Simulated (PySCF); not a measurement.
## Frontier orbitals and the lowest excitations

Compound: C8H11F3.
Z-matrix (Å and degrees, PBE0-D3(BJ)/def2-SVP geometry), rows numbered from 1:
```
C 
C   1  1.3297
C   2  1.4995  1  123.73
F   3  1.3642  2  108.65  1   121.10
F   3  1.3614  2  110.33  1     4.78
C   3  1.5230  2  114.46  1  -118.48
C   6  1.4964  3  112.65  2    65.35
C   7  1.3406  6  129.05  3   -99.51
C   8  1.5017  7  121.07  6   178.21
C   8  1.4994  7  127.06  6    -1.85
F  10  1.3724  8  115.40  7     6.04
H   1  1.0927  2  121.20  3   179.98
H   1  1.0928  2  120.92  3    -0.17
H   2  1.0934  1  121.72  3  -178.75
H   6  1.1016  3  105.42  2  -174.75
H   6  1.0947  3  107.84  2   -59.39
H   7  1.0957  6  114.73  3    77.35
H   9  1.1035  8  111.52  7   125.51
H   9  1.0979  8  111.25  7     4.92
H   9  1.1033  8  111.13  7  -115.55
H  10  1.1061  8  109.28  7  -115.67
H  10  1.1055  8  108.98  7   127.62
```

Level of theory: PySCF, TDDFT B3LYP/def2-SVPD, vertical, gas phase, core orbitals frozen in the response.

Kohn–Sham orbitals with the atoms that hold most of them (Löwdin shares over 4%, at most four atoms; ? is withheld):

| orbital | ε (eV) | atoms |
| --- | --- | --- |
| HOMO-3 | -9.40 | F4 15%, F5 15%, C2 12%, C3 12% |
| HOMO-2 | -9.21 | F11 17%, C7 11%, C6 11%, C8 11% |
| HOMO-1 | -7.85 | ? |
| HOMO | -7.10 | C7 32%, C8 31%, C9 6%, C6 6% |
| LUMO | ? | ? |
| LUMO+1 | -0.25 | C8 25%, C7 24%, C6 6%, C10 5% |
| LUMO+2 | 0.16 | C9 18%, C10 15%, H22 8%, H21 8% |

Which atoms hold the LUMO, and with what shares?

C1 (bonded to C and 2 H) 32%; C2 (bonded to 2 C and H) 29%; H12 (bonded to C) 6%; H13 (bonded to C) 6%. By element: carbon 61% or more, hydrogen 11% or more.

Which atoms hold the HOMO-1, and with what shares?

C1 (bonded to C and 2 H) 39%; C2 (bonded to 2 C and H) 39%; C3 (bonded to 2 C and 2 F) 4%.

What is the LUMO energy, and the HOMO–LUMO gap?

ε(LUMO) = -0.54 eV; the gap is 6.56 eV (0.2411 hartree).

How does S1 compare with the orbital gap of 6.56 eV?

S1 is at 5.76 eV (f = 0.0030), 0.80 eV below the gap, made of HOMO→LUMO (94%). 

One configuration dominates each of S1, S3 and S4. Which, and how do the shares of the two leading atoms of either orbital change from the occupied to the empty one?

- S1 (5.76 eV, f 0.0030), HOMO→LUMO (94%): C7 32% → at most 6%, C8 31% → at most 6%, C1 at most 6% → 32%, C2 at most 6% → 29%
- S3 (6.69 eV, f 0.321), HOMO→LUMO+1 (78%): C7 32% → 24%, C8 31% → 25%
- S4 (6.74 eV, f 0.031), HOMO-1→LUMO+1 (71%): C1 39% → at most 6%, C2 39% → at most 6%, C8 at most 4% → 25%, C7 at most 4% → 24%

Löwdin shares depend on the basis, the more so with diffuse functions.

Time: 50 s wall, 1.8 min CPU; peak memory 1.8 GiB. Hardware: 2 threads, INTEL XEON PLATINUM 8581C at 2.30 GHz (x86_64), shared host with 48 logical CPUs at a one-minute load of 7.6.

One conformer stands for the species.

Hardware used: 2 threads of Intel Xeon Platinum 8581C. The machine was shared with other jobs.
